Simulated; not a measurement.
Reactions of CH$_{4}$F$_{2}$GeOSe (`C[O][Ge]([F])([F])[SeH]`).

Gas-phase electronic energies from the program, PBE0-D4/def2-TZVP geometries. CBS: MP2 limit from def2 TZ/QZ plus the TZ coupled-cluster correction, frozen cores. This one scheme is used for every species. Functionals use def2-TZVPP. For Ge, Se outer-core shells are correlated without core-valence functions, which leaves a few kJ/mol of doubt a bond. Scalar relativity is left out up to krypton. One conformer a species, not always the lowest.

| reaction | CCSD(T)/CBS(def2) (kJ/mol) |
| --- | --- |
| `C[O][Ge]([F])([F])[SeH]` + `CBO` → `CB(O)[SeH]` + `C[O][GeH]([F])[F]` | -9 |
| `C[O][Ge]([F])([F])[SeH]` + `OCF` → `OC(F)[SeH]` + `C[O][GeH]([F])[F]` | 100 |
| `C[O][Ge]([F])([F])[SeH]` + `BF` → `FB[SeH]` + `C[O][GeH]([F])[F]` | -19 |
| `C[O][Ge]([F])([F])[SeH]` + PH₃ → `P[SeH]` + `C[O][GeH]([F])[F]` | ? |
| `C[O][Ge]([F])([F])[SeH]` + `FC(F)F` → `FC(F)(F)[SeH]` + `C[O][GeH]([F])[F]` | 122 |

**Question.** Fill in the missing values. (Best estimate.)

**Answer.** The calculation gave: `C[O][Ge]([F])([F])[SeH]` + PH₃ → `P[SeH]` + `C[O][GeH]([F])[F]`: +39.6 kJ/mol.

Largest T1 diagnostic: 0.013, for `BF`.

Wall-clock times of runs on species here: PBE0-D4/def2-TZVP vibrational analysis (11 runs), 2.1 s to 5.5 min each. They ran on 2 to 4 threads of various AMD EPYC, Arm Neoverse and Intel Xeon processors (where recorded). Some shared hosts; development build.
